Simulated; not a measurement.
Input (wB97X/def2-TZVPD):

Input:
```yaml
crystal:
  periodic: [false, false, false]
  atoms:
    - {symbol: Au, position_ang: [-0.00000000, -0.00000000, -0.02298669]}
    - {symbol: Cl, position_ang: [0.00000000, 0.00000000, 2.22759416]}
    - {symbol: O, position_ang: [-0.00000000, -0.00000000, -3.05909148]}
    - {symbol: C, position_ang: [-0.00000000, -0.00000000, -1.93007001]}
basis:
  gaussian:
    orbitals: def2-TZVPD
hamiltonian:
  xc: {name: wB97X}
total_charge: -1
magnetization: {spin_polarized: true, initial_magnetization: 1}
```

Output:

```
WARN dft: RAYON_NUM_THREADS=1 ignored (pool sized by the plan → 1); use --threads N
Functional definition: wB97X
integrals: 0.12 GiB planned
1015 factors; their error is unknown
integrals: 0.15 GiB planned
232 factors; integrals over basis functions are off by at most 5.4e-5 eV
mean field: 1.29 GiB planned
mean field evaluation 1: about -19301.7189 eV, gradient 2.4e1 eV
mean field evaluation 2: about -19300.6163 eV, gradient 3.2e1 eV
mean field evaluation 4: about -19303.9436 eV, gradient 1.6e0 eV
mean field evaluation 8: about -19303.9472 eV, gradient 1.0e-1 eV
mean field evaluation 16: about -19303.9920 eV, gradient 3.7e-4 eV
mean field -19303.99201472 eV, -709.4086218250 hartree, gradient 2.8e-5 eV, S^2 0.755628; 0 other end points of the search recorded, 0 dependent functions left out
reference -19303.99197774 eV, -709.4086204661 hartree; 26, 25 occupied and 140, 141 virtual orbitals, 1015 factors
Total energy: -19303.99197774 eV, -709.4086204661 hartree
```
